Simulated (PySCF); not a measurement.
A series of substituents X on one scaffold: SiH2(OH)-X. All species are isolated molecules in the gas phase. One relaxed conformer stands for each flexible species; it need not be the lowest. Strings in code marks are SMILES.

All values below come from PBE0-D4/def2-TZVP (PySCF). All candidates: neutral, multiplicity 1. Excitations are Tamm–Dancoff values on a coarser integration grid. The basis has no diffuse functions, so Rydberg states are missing or too high.

| Property | Result |
|---|---|
| HOMO | -8.48 eV |
| S1 excitation (TDA) | 6.87 eV |
| T1 excitation (TDA) | 6.43 eV |

Which member has these values?
A) `O[SiH2]C(F)F` (H–O–Si–C torsion 51°, O–Si–C–F torsion -53°)
B) `O[SiH2]O[SiH3]` (H–O–Si–O torsion 72°, O–Si–O–Si torsion 68°)
C) `O[SiH2]C=S` (H–O–Si–C torsion 0°, O–Si–C–S torsion 0°)
D) `O[SiH2]S` (H–O–Si–S torsion -52°, O–Si–S–H torsion -65°)

A, `O[SiH2]C(F)F` (H–O–Si–C torsion 51°, O–Si–C–F torsion -53°). The others give `O[SiH2]O[SiH3]` (H–O–Si–O torsion 72°, O–Si–O–Si torsion 68°): -8.74 eV, 7.48 eV, 7.11 eV; `O[SiH2]C=S` (H–O–Si–C torsion 0°, O–Si–C–S torsion 0°): -6.90 eV, 2.11 eV, 1.47 eV; `O[SiH2]S` (H–O–Si–S torsion -52°, O–Si–S–H torsion -65°): -7.70 eV, 6.38 eV, 5.80 eV
